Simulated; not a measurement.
All-electron atom: Pt4+ in [Xe] 4f14 5d5.5 5f0.5 (fractional occupations, a model configuration). Calculated with a radial shooting solver on a logarithmic mesh with Libxc functionals: Dirac Kohn-Sham, PBE, spin-unpolarised, spherical densities, finite nucleus; open shells fill j = l - 1/2 first; Fermi nuclear charge, rms radius 5.427 fm.

Unscreened Slater integrals over Kohn-Sham orbitals (cm^-1). Large and small components are both included. Empty in this configuration: 5f7/2.

integral          value
F0(5f5/2,5f5/2)   65404
F2(5f5/2,5f5/2)   33909
F4(5f5/2,5f5/2)   22068
F0(5f5/2,5d5/2)   81748
F2(5f5/2,5d5/2)   29173
F4(5f5/2,5d5/2)   16198
G1(5f5/2,5d5/2)   26870
G3(5f5/2,5d5/2)   16175
G5(5f5/2,5d5/2)   11344
F0(5f5/2,5d3/2)   82017
F2(5f5/2,5d3/2)   28473
G1(5f5/2,5d3/2)   25492
G3(5f5/2,5d3/2)   15355
F0(5f5/2,5p3/2)   83897
F2(5f5/2,5p3/2)   22312
G2(5f5/2,5p3/2)   10563
G4(5f5/2,5p3/2)  7094.8
F0(5f5/2,5f7/2)   65203
F2(5f5/2,5f7/2)   33835
F4(5f5/2,5f7/2)   22029
G2(5f5/2,5f7/2)   33829
G4(5f5/2,5f7/2)   22026
G6(5f5/2,5f7/2)   16100
F0(5d5/2,5d5/2)  138280
F2(5d5/2,5d5/2)   73108
F4(5d5/2,5d5/2)   48936
F0(5d5/2,5d3/2)  140060
F2(5d5/2,5d3/2)   73986
G2(5d5/2,5d3/2)   73896
G4(5d5/2,5d3/2)   49472
F0(5d5/2,5p3/2)  154010
F2(5d5/2,5p3/2)   78385
G1(5d5/2,5p3/2)   95716
G3(5d5/2,5p3/2)   59628
F0(5d5/2,5f7/2)   81258
F2(5d5/2,5f7/2)   28757
F4(5d5/2,5f7/2)   15897
G1(5d5/2,5f7/2)   26183
G3(5d5/2,5f7/2)   15775
G5(5d5/2,5f7/2)   11070
F0(5d3/2,5d3/2)  141940
F2(5d3/2,5d3/2)   75006
F0(5d3/2,5p3/2)  156660
F2(5d3/2,5p3/2)   80573
G1(5d3/2,5p3/2)   99744
G3(5d3/2,5p3/2)   62133
F0(5d3/2,5f7/2)   81519
F2(5d3/2,5f7/2)   28055
G3(5d3/2,5f7/2)   14952
G5(5d3/2,5f7/2)   10498
F0(5p3/2,5p3/2)  178170
F2(5p3/2,5p3/2)   96393
F0(5p3/2,5f7/2)   83347
F2(5p3/2,5f7/2)   21899
G2(5p3/2,5f7/2)   10141
G4(5p3/2,5f7/2)  6820.6
F0(5f7/2,5f7/2)   65006
F2(5f7/2,5f7/2)   33764
F4(5f7/2,5f7/2)   21992
F6(5f7/2,5f7/2)   16079

The run behind this took 0.23 s (wall time) on one thread (processor not recorded).
